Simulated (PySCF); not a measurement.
Job file and geometry (Å, from GFN2-xTB) of an NMR shielding run on SMILES C#[C][Ga-]1([CH2]C=C)[Cl+][BH2-][Cl+]1, C$_{5}$H$_{8}$BCl$_{2}$Ga, GIAO PBE0/pcSseg-1 NMR shielding, non-relativistic, gas phase (PySCF); density fitting, a coarse starting grid and PySCF grid level 2 are the driver's defaults:

```
$ OMP_NUM_THREADS=1 python probes_run.py task.json out

{"job": {"kind": "nmr", "xc": "PBE0", "basis": "pcSseg-1"}, "charge": 0, "multiplicity": 1}
C      1.507656     3.830819     0.780115
C      1.042148     2.732923     0.592871
Ga     0.262320     0.941035     0.333608
C     -1.724822     0.398134     0.416353
C     -1.886861    -0.818627    -0.426254
C     -1.754635    -2.058509     0.022543
Cl     1.420094    -0.120276    -1.357311
B      2.239832    -1.248165    -0.094713
Cl     1.540489    -0.580189     1.514854
H      1.921701     4.788440     0.939403
H     -2.368907     1.213320     0.076100
H     -1.962743     0.181647     1.463166
H     -2.091199    -0.642391    -1.477490
H     -1.554948    -2.264213     1.063477
H     -1.867885    -2.911698    -0.624643
H      3.405460    -1.076658    -0.117080
H      1.865302    -2.353561    -0.255354
```

**Question.** Write the output of this run.

**Answer.** 
```
coarse grid: 70904 points
cycle   1  E = -3064.1939557023  dE =  4.387e-01  |g| = 1.115e+00  |ddm| = 4.045e+00
cycle   2  E = -3064.1002828086  dE =  9.367e-02  |g| = 1.366e+00  |ddm| = 1.857e+00
cycle   3  E = -3064.3389748056  dE = -2.387e-01  |g| = 1.172e-01  |ddm| = 1.182e+00
cycle   4  E = -3064.3384124875  dE =  5.623e-04  |g| = 1.160e-01  |ddm| = 1.634e-01
cycle   5  E = -3064.3418176052  dE = -3.405e-03  |g| = 1.578e-02  |ddm| = 7.979e-02
cycle   6  E = -3064.3418712218  dE = -5.362e-05  |g| = 4.416e-03  |ddm| = 1.633e-02
cycle   7  E = -3064.3418753727  dE = -4.151e-06  |g| = 2.136e-03  |ddm| = 5.094e-03
final grid: 147008 points
cycle   8  E = -3064.3418827250  dE =  2.356e-06  |g| = 3.699e-03  |ddm| = 4.696e-03
cycle   9  E = -3064.3418747802  dE =  7.945e-06  |g| = 6.642e-03  |ddm| = 8.071e-03
cycle  10  E = -3064.3418862567  dE = -1.148e-05  |g| = 3.279e-04  |ddm| = 5.188e-03
cycle  11  E = -3064.3418862813  dE = -2.464e-08  |g| = 8.959e-05  |ddm| = 2.484e-04
cycle  12  E = -3064.3418862834  dE = -2.067e-09  |g| = 5.979e-06  |ddm| = 7.934e-05
cycle  13  E = -3064.3418862834  dE = -1.273e-11  |g| = 2.539e-06  |ddm| = 7.421e-06
converged SCF energy = -3064.3418862834

GIAO shielding tensors (ppm)
atom      isotropic    diamagn.    paramagn.     s11        s22        s33       span
  0 C       85.118     260.077    -174.959      0.279      1.003    254.071    253.792
  1 C       91.244     264.779    -173.536     -8.163     -7.357    289.252    297.416
  2 Ga    1497.926    2637.642   -1139.716   1316.117   1369.405   1808.255    492.138
  3 C      153.264     253.263     -99.998    132.532    156.895    170.365     37.832
  4 C       44.051     256.912    -212.861    -78.493     46.696    163.950    242.442
  5 C       65.618     254.160    -188.542    -46.938     84.799    158.992    205.930
  6 Cl     906.654    1150.199    -243.544    666.747    988.123   1065.093    398.346
  7 B      104.499     186.564     -82.065     96.545    100.085    116.866     20.320
  8 Cl     908.369    1149.972    -241.603    671.115    985.036   1068.955    397.841
  9 H       29.794      32.885      -3.091     24.254     24.457     40.672     16.418
 10 H       29.395      29.844      -0.449     24.922     27.706     35.557     10.635
 11 H       29.435      30.811      -1.376     25.889     27.537     34.879      8.990
 12 H       25.352      31.292      -5.940     22.453     25.545     28.058      5.604
 13 H       26.092      31.592      -5.500     21.530     25.687     31.058      9.528
 14 H       26.228      29.225      -2.997     22.754     25.678     30.252      7.497
 15 H       27.679      28.442      -0.762     23.187     27.073     32.779      9.592
 16 H       27.743      28.754      -1.011     24.000     26.934     32.296      8.296
```

Relativistic effects, spin–orbit coupling among them, are left out; they matter for Ga and for the light atoms bonded to it.

Size and cost of the density-fitted run: 231 basis functions, 110 s wall time on 1 thread of an Arm Neoverse N1, shared host; peak memory 1.1 GiB.
